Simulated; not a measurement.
The numbers below are computed, except where a source is named.
All-electron atom: neutral mendelevium in [Rn] 5f13 7s2 (the NIST ground configuration).

Code: a radial shooting solver on a logarithmic mesh with Libxc functionals. Model: scalar-relativistic Kohn-Sham, BLYP, spin-polarised, spherical densities, finite nucleus; open shells are filled with parallel spins first (spin-orbit coupling, left out, can overturn this in heavy ions); Fermi nuclear charge, rms radius 5.89 fm (estimated from 0.836 A^(1/3) + 0.57 fm).

Energy parts (Ry):
| part | energy |
|---|---|
| total | -71219.6269 |
| kinetic | 87506.1144 |
| electron-nucleus | -183768.9496 |
| Hartree | 26167.7060 |
| exchange-correlation | -1124.4977 |

Orbitals (lengths in bohr, moments of r in powers of bohr; r(90%) holds 90 % of the orbital's charge):
orbital,occ.,eigenvalue (Ry),<r^2>,r(90%),<1/r>
1s down,1,-10747.02,0.0001987,0.0221,146.7
1s up,1,-10747.02,0.0001987,0.0221,146.7
2s up,1,-2085.286,0.002930,0.0777,34.66
2s down,1,-2085.286,0.002930,0.0777,34.66
2p up,3,-1668.380,0.002774,0.0779,27.27
2p down,3,-1668.380,0.002774,0.0779,27.27
3s up,1,-541.5667,0.01883,0.189,12.64
3s down,1,-541.5558,0.01883,0.189,12.64
3p up,3,-428.2405,0.02105,0.202,10.60
3p down,3,-428.2289,0.02105,0.202,10.60
3d up,5,-343.7201,0.01770,0.190,9.713
3d down,5,-343.7108,0.01770,0.190,9.713
4s up,1,-144.9838,0.08520,0.393,5.543
4s down,1,-144.9768,0.08520,0.393,5.542
4p up,3,-108.1134,0.1023,0.433,4.740
4p down,3,-108.1076,0.1023,0.433,4.740
4d up,5,-75.90955,0.1106,0.457,4.273
4d down,5,-75.90309,0.1106,0.457,4.273
4f up,7,-43.54845,0.1041,0.459,3.933
4f down,7,-43.53811,0.1041,0.459,3.933
5s up,1,-33.34935,0.3456,0.783,2.572
5s down,1,-33.31747,0.3454,0.783,2.574
5p up,3,-21.48361,0.4483,0.897,2.177
5p down,3,-21.44336,0.4480,0.897,2.178
5d up,5,-10.40751,0.6041,1.06,1.829
5d down,5,-10.36193,0.6039,1.06,1.830
6s up,1,-4.53780,1.689,1.75,1.083
6s down,1,-4.50076,1.694,1.75,1.081
6p up,3,-1.85602,2.856,2.32,0.8149
6p down,3,-1.83145,2.876,2.33,0.8120
5f up,7,-0.40086,1.490,1.76,1.245
5f down,6,-0.35917,1.519,1.78,1.240
7s up,1,-0.29574,16.48,5.68,0.3292
7s down,1,-0.29320,16.62,5.70,0.3278

The highest occupied level is 7s down at -3.989 eV. The electron density at the nucleus is 1.497e+07 e/bohr^3 (large components only). Summed over all electrons, <r^2> = 86.35 bohr^2, which gives a Langevin (diamagnetic) susceptibility term of -68.4 x 10^-6 cm^3/mol. For comparison, the ionisation energy in NIST's Atomic Spectra Database is 6.6 eV (semi-empirical). In exact Kohn-Sham theory the highest level is minus the ionisation energy, but local and semilocal functionals leave it too shallow, through self-interaction and a potential that decays too fast; potentials with the right tail come closer.

Run time: the calculation behind this took 0.39 s of wall time on one thread (processor not recorded).
